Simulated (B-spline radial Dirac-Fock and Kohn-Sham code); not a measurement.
Bh²⁺: non-radiative channels of the 4f7/2 vacancy

System: the Bh²⁺ ion, configuration [Rn] 5f14 6d4 7s1 (predicted ground configuration).

Level of theory: a relativistic independent-particle model: LDA orbitals of the hole state, radiative multipoles to third order, Auger rates from the Coulomb interaction with a continuum orbital, Dirac-Fock energies; an atomic code on a B-spline grid. Kinetic energies are configuration averages from the vacuum level; the two-hole energies are estimated from single-hole states.

```
transition  kinetic energy (eV)  width (meV)  share (%)
   N7-O1O6                82.20         23.2        1.8
   N7-O1O7                86.43          106        8.0
   N7-O3O4                138.9         61.1        4.6
   N7-O3O5                163.2          107        8.1
   N7-O2O7                186.7         85.8        6.5
   N7-O3O7                339.5          148       11.2
   N7-O4O7                486.7          132       10.0
   N7-O5O7                510.6          170       12.9
   N7-O6O7                682.2          160       12.1
   N7-O7O7                686.7          166       12.6
```

The listed channels hold 88 % of the non-radiative rate. Summed by principal shells, of 1.32 eV in all: NOO 92.3 %, NOP 7.5 %.

Values without a named source are computed, but for edge energies of neutral atoms, which are taken from tables.
